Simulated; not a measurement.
The numbers below are computed, except where a source is named.
At, 85 electrons, occupied as [Hg] 6p5. Code: a radial shooting solver on a logarithmic mesh with Libxc functionals. Model: Dirac Kohn-Sham, BLYP, spin-unpolarised, spherical densities, finite nucleus; open shells are shared between the two j in proportion to 2j + 1; Fermi nuclear charge, rms radius 5.5391 fm.

Unscreened Slater integrals over Kohn-Sham orbitals (eV). Large and small components are both included.

F0(6p3/2,6p3/2): 8.8796
F2(6p3/2,6p3/2): 4.7056
F0(6p3/2,6p1/2): 9.5158
G2(6p3/2,6p1/2): 4.8481
F0(6p3/2,6s1/2): 10.189
G1(6p3/2,6s1/2): 5.7191
F0(6p3/2,5d5/2): 11.189
F2(6p3/2,5d5/2): 3.2268
G1(6p3/2,5d5/2): 1.0530
G3(6p3/2,5d5/2): 0.93158
F0(6p1/2,6p1/2): 10.344
F0(6p1/2,6s1/2): 11.265
G1(6p1/2,6s1/2): 7.4285
F0(6p1/2,5d5/2): 12.760
G3(6p1/2,5d5/2): 1.5464
F0(6s1/2,6s1/2): 12.532
F0(6s1/2,5d5/2): 14.880
G2(6s1/2,5d5/2): 2.9688
F0(5d5/2,5d5/2): 21.511
F2(5d5/2,5d5/2): 11.309
F4(5d5/2,5d5/2): 7.6031

The run behind this took 0.19 s on one thread (processor not recorded).
